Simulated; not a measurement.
C3H5FOSi can be A, `C/C(F)=C1\O[SiH2]1`, or B, `FC1=CO[SiH2]C1`.

Calculated with an electronic-structure code (gas phase, PBE0-D4/def2-TZVP geometries, no zero-point term in ΔE). CCSD(T)/CBS is the MP2 limit (def2-TZVPP, def2-QZVPP) plus CCSD(T) − MP2 in def2-TZVPP, frozen cores. DFT in def2-TZVPP. B3LYP here is the variant with VWN-RPA as its local correlation; programs differ in this.

Problem. Which isomer does CCSD(T)/CBS put lower? Give the gap. (An estimate is asked.)

Solution. The program gave: B, by 37.0 kcal/mol.

Problem. Give E(B) − E(A) in kcal/mol with B2PLYP, PBE-D4, B3LYP-D4, ωB97M-V, PBE0-D4, CCSD/def2-TZVPP, CCSD(T)/def2-TZVPP. (Estimate.)

Solution. Computed: B2PLYP -35.1, PBE-D4 -32.6, B3LYP-D4 -35.0, ωB97M-V -36.7, PBE0-D4 -36.6, CCSD/def2-TZVPP -38.1, CCSD(T)/def2-TZVPP -37.1. None reverses the order clearly.

Largest T1 diagnostic: 0.014.

The D4 term adds −1.2 kcal/mol with B3LYP and −0.5 kcal/mol with PBE0; it sums over pairs of atoms, weighted by their polarisabilities, and B3LYP, whose exchange is more repulsive, gets the larger term. From PBE to PBE0 (25 % exact exchange), in def2-TZVPP and without D4, E(B) − E(A) moves by −4.1 kcal/mol.

Wall times of runs on species here (11 atoms): PBE-D4/def2-TZVPP single point (2 runs), 2.4 to 2.7 s each; CCSD(T)/def2-TZVPP single point (2 runs), 3.4 to 3.9 min each. They ran on 4 threads of Arm Neoverse V1 or Arm Neoverse V2. The hosts were shared with other jobs. The program was a development build.
